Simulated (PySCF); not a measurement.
## How methods differ on the ionisation energy of Np⁸⁴⁺

Np⁸⁴⁺ [He] 2s2 2p5 [2p1/2^2 2p3/2^3, M_J = 3/2] → Np⁸⁵⁺ [He] 2s2 2p4 [2p1/2^2 2p3/2^2, M_J = 2], as a difference of total energies. All numbers are calculated (PySCF 2.14, the two-component X2C-1e Hamiltonian, in an even-tempered Gaussian basis (16 s from 82 bohr⁻², ratio 2.4; 14 p from 110 bohr⁻², ratio 2.4; 5 d from 360 bohr⁻², ratio 2.6; 4 f from 540 bohr⁻², ratio 2.6)). Correlated levels: nothing frozen; the 26 highest virtual spinors dropped. "Screened" scales the spin-orbit matrix elements by Boettger's factors to mimic the two-electron term; Breit and QED terms are absent.

```tsv
method	ionisation energy (eV)
GHF (spin-free)	27413.4
GMP2 (spin-free)	27415.3
GHF (screened spin-orbit)	26331.9
GMP2 (screened spin-orbit)	26333.7
```

For this ion Breit and QED terms and the two-electron picture change, all absent here, outweigh the correlation shift from GHF to GMP2.

The spin-free rows relax to the high-spin LS determinant and lack the spin-orbit shift.

The labels give the starting determinants; with spin-orbit coupling the two ends relaxed to ⟨J²⟩ = 3.75, ⟨L²⟩ = 2.08, ⟨S²⟩ = 0.83 and ⟨J²⟩ = 6.00, ⟨L²⟩ = 3.36, ⟨S²⟩ = 1.39.

For comparison: 26300 ± 200 eV (theoretical estimate listed by NIST; NIST Atomic Spectra Database, ionization energies).
